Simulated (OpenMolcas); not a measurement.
## Yb V: CASPT2 settings compared

| Property | Result |
| --- | --- |
| Program | OpenMolcas 26.06 |
| Basis | ANO-R3 [9s8p5d5f3g2h] |
| Scalar Hamiltonian | X2C, finite nucleus |
| Active space | 12 electrons in 7 orbitals (4f) |
| State averaging | 2S+1 = 3 even, 21 roots; 2S+1 = 1 even, 28 roots (27 in the spin-orbit step) |
| Spin-orbit coupling | RASSI with atomic mean-field integrals over the reference wave functions, term energies averaged over their components |

Methods on the same reference wave functions:
A. CASSCF
B. SS-CASPT2, IPEA 0.75 Eh, imaginary shift 0.5 Eh (closed shells correlated: none)
C. SS-CASPT2, IPEA 0.5 Eh, imaginary shift 0.4 Eh (closed shells correlated: 4d 5s 5p)
D. SS-CASPT2, IPEA 0.2 Eh, imaginary shift 0.25 Eh (closed shells correlated: 5s 5p)

Energies in cm⁻¹ above 4f¹² ³H₆, the measured ground level; measured values from the list in Tchang-Brillet, Wyart, Meftah and Ait Mammar, Atoms 6, 52 (2018).

| Level | A | B | C | D | Measured |
| --- | --- | --- | --- | --- | --- |
| 4f¹² ³H₆ | 0.0 | 0.0 | 0.0 | 0.0 | 0.0 |
| 4f¹² ³F₄ [55 %] | 7291 | 6510 | 5970 | 6070 |  |
| 4f¹² ³H₅ | 9692 | 9710 | 9740 | 9720 | 9580 |
| 4f¹² ³H₄ [57 %] | 15198 | 14800 | 14570 | 14610 | 14405 |
| 4f¹² ³F₃ | 18291 | 17110 | 16220 | 16290 | 16372 |
| 4f¹² ³F₂ | 19589 | 18020 | 16820 | 17010 | 16877 |
| 4f¹² ¹G₄ [55 %] | 25036 | 24730 | 24680 | 24790 | 24193 |
| 4f¹² ¹I₆ | 45222 | 42780 | 39790 | 41310 | 39038 |
| 4f¹² ³P₁ | 49820 | 45240 | 42200 | 42890 | 41081 |
| 4f¹² ³P₂ [60 %] | 50925 | 46870 | 44180 | 44820 | 43120 |
| 4f¹² ³P₀ | 51381 | 46800 | 43760 | 44460 | 39792 |

Deviations, from unrounded energies. A percentage is the sum of absolute deviations over the sum of measured energies, with the sign that they share, or ± where signs differ.

```csv
Against measurement,Levels,A,B,C,D
mean absolute deviation (cm-1),9,4500,2400,880,1300
fine structure of the ground term (%),2,+3.8,+2.2,+1.3,+1.4
other terms of the ground configuration (%),7,+18.0,+9.6,±3.4,±5.1
```

C lies closest to measurement on these levels and A furthest from it. The largest miss of C in the table is 4f¹² ³P₀, by +4000 cm-1. The ranking rests on the paired levels alone, and a cruder setting can come out closer through cancelling errors.

Among B to D the level of the table that moves most is 4f¹² ³P₁, by 3000 cm-1 (lowest in C, highest in B).

From A to B the spin-free energies of the other terms of 4f¹² shown, above ³H, scale by factors of 0.86 to 0.96, as is usual when dynamic correlation screens the repulsion within a d or f shell.

The lowest spin-free term lies below A's lowest term by 0.548 hartree in B, 1.751 hartree in C, 1.100 hartree in D.

Notes on single computed levels and their measured partners. Energies are in cm⁻¹, with the miss, computed minus measured, in parentheses; the term weight is the lowest over the columns.

| Level | Measured | A | B | C | D | Term weight % | Paired by | Pair |
| --- | --- | --- | --- | --- | --- | --- | --- | --- |
| 4f¹² ³P₁ | 41081 | 49820 (+8739) | 45240 (+4159) | 42200 (+1119) | 42890 (+1809) | 100 | name (listed term from a fit) | firm |
| 4f¹² ³P₀ | 39792 | 51381 (+11589) | 46800 (+7008) | 43760 (+3968) | 44460 (+4668) | 100 | name (listed term from a fit) | firm |

"Name" means that the configuration has one term of that name, and list and calculation one level of it with that J. These measured values were read from a digital text, not a scan. As paired, the computed order differs from the listed one for the levels of 4f¹² ³P. The spin-orbit step lacks a higher ¹S term of 4f¹², which would mix with 4f¹² ³P₀ and lower it. The pairing is firm, so the calculation misses by these amounts.

CASPT2 breaks the degeneracy within a term, and the mean is taken; among the terms shown or strongly mixed into the levels shown the widest spread is 740 cm-1 (4f¹² ¹I, D). Some high roots are left out of the spin-orbit mixing, which shifts the levels that they would mix with. Some firmly paired levels miss their measured energy by over 15 % even with CASPT2 (concerns B). The CASPT2 spread within a term exceeds the gap to the next term for 4f¹² ¹I and 4f¹² ³P, so the order of their levels is uncertain (concerns D). Measured partners are found by configuration, term and J, whatever the size of the miss. A level has none where the measured list used here lacks it or the names do not pair, as when under 55 % of the level is one term. A level without a partner can miss by more than the paired ones, and the real levels can be mixed otherwise than the computed ones. Only configurations of the active space appear. The table leaves out levels that lie high or whose names do not pair safely across all columns.

The term weight is that of the spin-free term in the level, not the purity of its configuration. A share in square brackets marks a mixed level and gives the weight of the term that names it, the lowest over the columns.

Run times: 4 timed runs behind this took 29 s to 2.2 min of wall time each, on one thread of Intel Xeon Platinum 8488C (Sapphire Rapids). Launch command: `OMP_NUM_THREADS=1 MOLCAS_MEM=2252 MOLCAS_PROJECT=a pymolcas a.inp > a.log`. The hosts were shared with other jobs.
